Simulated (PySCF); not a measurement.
C₂H₄AlCl₂N, neutral, multiplicity 1. Atoms are numbered in the order given.

```xyz
10

Al     0.6188    -0.8553    -0.1119
H      1.8969    -1.1407    -1.0133
Cl     0.9168    -0.5933     1.9946
Cl    -1.2264    -1.7959    -0.6646
C     -0.5146     3.5089    -1.1721
C     -0.1396     2.1467    -0.8584
N      0.1552     1.0503    -0.6002
H     -1.5639     3.5365    -1.5280
H      0.1474     3.9116    -1.9643
H     -0.4227     4.1415    -0.2667
```

Geometry optimised at PBE-D3(BJ)/def2-SVP. The structure was generated by enumeration; whether it is a known compound was not checked.

All values below come from PBE-D3(BJ)/def2-SVP run with PySCF.

Frequencies are harmonic and unscaled.

Q: Give all harmonic wavenumbers and intensities. (An estimate is asked for; the answer gives what the named calculation found.)

A: 
| mode | ν (cm⁻¹) | IR (km/mol) | moving atoms (share of kinetic energy) |
|---|---|---|---|
| 1 | 13 | 0.0 | H 99 % |
| 2 | 40 | 2.7 | Cl 53 %, C 28 %, H 12 % |
| 3 | 59 | 2.5 | C 27 %, N 25 %, Cl 24 %, H 15 %, Al 9 % |
| 4 | 137 | 3.7 | Cl 64 %, N 14 %, Al 10 %, C 9 % |
| 5 | 184 | 1.3 | N 45 %, C 24 %, Cl 18 %, H 9 % |
| 6 | 207 | 11.1 | Cl 33 %, N 22 %, C 20 %, Al 18 % |
| 7 | 329 | 30.3 | Al 56 %, C 26 %, H 9 %, N 8 % |
| 8 | 402 | 20.9 | C 44 %, N 31 %, H 17 % |
| 9 | 403 | 0.0 | C 46 %, N 35 %, H 18 % |
| 10 | 451 | 31.5 | Cl 51 %, Al 44 % |
| 11 | 534 | 43.9 | Al 51 %, Cl 35 %, H 14 % |
| 12 | 596 | 232.0 | H 86 %, Al 9 % |
| 13 | 658 | 250.9 | H 82 %, Al 16 % |
| 14 | 975 | 2.2 | C 51 %, N 30 %, H 19 % |
| 15 | 991 | 7.1 | H 65 %, C 35 % |
| 16 | 992 | 7.5 | H 65 %, C 35 % |
| 17 | 1327 | 4.3 | H 75 %, C 24 % |
| 18 | 1375 | 16.2 | H 97 % |
| 19 | 1376 | 16.1 | H 97 % |
| 20 | 1909 | 176.5 | H 97 % |
| 21 | 2357 | 57.1 | C 61 %, N 39 % |
| 22 | 2987 | 3.6 | H 97 % |
| 23 | 3088 | 6.9 | H 90 %, C 10 % |
| 24 | 3089 | 6.4 | H 90 %, C 10 % |
